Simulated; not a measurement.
Mo(OMe)5 (C5H15MoO5). The state is a doublet with charge 0. Geometry r2SCAN-D4/def2-SVP, basis def2-TZVP.

```tsv
run	HOMO (eV)	LUMO (eV)
A	-4.18	-2.92
B	-6.00	-2.32
C	-5.66	-2.25
D	-3.75	-2.84
E	-5.31	-2.41
```

In the def2 sets Mo takes a core potential; there is no spin–orbit coupling. B3LYP takes the VWN-RPA correlation. No other spin state of charge 0 was run.

HOMO and LUMO are taken over both spins.

Problem. The runs used B3LYP, PBE, PBE0, r2SCAN, r2SCAN0. Estimate which is which.

Solution. A r2SCAN (0 % exact exchange); B r2SCAN0 (25 % exact exchange); C PBE0 (25 % exact exchange); D PBE (0 % exact exchange); E B3LYP (20 % exact exchange). Exact exchange lowers occupied and raises empty levels; among semilocal functionals meta-GGAs tend to open the gap a little, and such runs are hard to tell apart. The gap grows from 0.91 eV (PBE) to 3.68 eV (r2SCAN0).

Timing: 5 timed runs behind this (inputs of 26 atoms) took 21 to 62 s of wall time each (median 42 s), on 4 threads of Arm Neoverse V1. Of these: r2SCAN-D4/def2-TZVP single point, 46 s. The hosts were shared, and the program was a development build.
